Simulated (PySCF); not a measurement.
Species: C5H15ClSi2.
Cartesian coordinates in Å at the GFN2-xTB level; atoms count from 1:
```xyz
23
C5H15ClSi2 angstrom
C     -2.225   -0.493   -1.352
C     -1.910   -0.622    0.138
C     -3.149   -0.289    0.965
Si    -0.452    0.489    0.657
C      1.141   -0.020   -0.272
Cl     1.548   -1.676    0.290
C      2.322    0.894   -0.018
Si     3.966    0.201   -0.700
H     -3.068   -1.128   -1.620
H     -2.482    0.535   -1.603
H     -1.373   -0.791   -1.959
H     -1.652   -1.668    0.335
H     -3.453    0.742    0.798
H     -2.952   -0.416    2.026
H     -3.981   -0.937    0.691
H     -0.731    1.891    0.312
H     -0.178    0.364    2.091
H      0.989   -0.122   -1.347
H      2.091    1.857   -0.476
H      2.413    1.077    1.054
H      3.703   -0.438   -1.990
H      4.878    1.332   -0.887
H      4.550   -0.753    0.237
```

Computed at PBE0/pcSseg-1 (PySCF, non-relativistic), with Q(35Cl) = −0.0817 b: Cl6, 35Cl (I = 3/2): χzz = -71.56 MHz, η = 0.053.

(1) Find the zero-field quadrupole resonance frequencies of 35Cl at Cl6.

(2) Apply the simplest Townes–Dailey estimate (no s hybridisation, no π bonding), ionic character = 1 − χzz/χ0, where χ0 is the coupling for one missing p electron along the bond: −109.74 MHz for 35Cl.

Results:

(1) From ν = (|χ|/2)√(1 + η²/3): ν = 35.80 MHz (alkyl chlorine). For 37Cl the ratio of quadrupole moments, 0.7881, gives 28.21 MHz.

(2) Cl6 on C5: 1 − (-71.56)/(-109.74) = 0.35. In this model a purely covalent bond gives χ0 and a free halide ion gives zero; s hybridisation or π bonding, where present, is counted here as ionic character.

In a crystal, neighbours and librations shift these lines. Isolated species at its GFN2-xTB geometry (one conformer only). GFN2-xTB bond lengths can be off by several hundredths of an ångström, more for odd bonds, and the gradients follow them. With so small a basis the couplings can be 20 % off.

Run time: the PBE0/pcSseg-1 NMR shielding run behind this (23 atoms in its input) needed 82 s of wall time on one thread of Arm Neoverse N1, with a peak memory of 1.1 GiB. The host was shared with other jobs.
